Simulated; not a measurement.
Species: Th62+. Configuration: [Ar] 3d10. Calculated with a radial shooting solver on a logarithmic mesh with Libxc functionals: scalar-relativistic Kohn-Sham, BLYP, spin-polarised, spherical densities, finite nucleus; Fermi nuclear charge, rms radius 5.7848 fm.

Normalised radial functions P(r) = r R(r), r in bohr:

r               3s
0.0007654   0.4531
0.001063    0.5622
0.001463    0.6845
0.002031    0.8214
0.002797    0.9546
0.003883    1.0680
0.005348    1.1185
0.007423    1.0508
0.01022     0.7994
0.01419     0.2918
0.01954    -0.4380
0.02713    -1.2546
0.03736    -1.7269
0.05186    -1.3443
0.07142     0.0938
0.09915     2.0014
0.1365      2.9421
0.1895      2.2659
0.261       0.9520
0.3624      0.1820
0.499       0.0138

3s: eigenvalue -8701.3 eV, 2 radial nodes at r = 0.0163, 0.0703 bohr, <r> = 0.150 bohr, 90 % of the charge inside 0.219 bohr.

The run behind this took 0.15 s of wall time on one thread (processor not recorded).
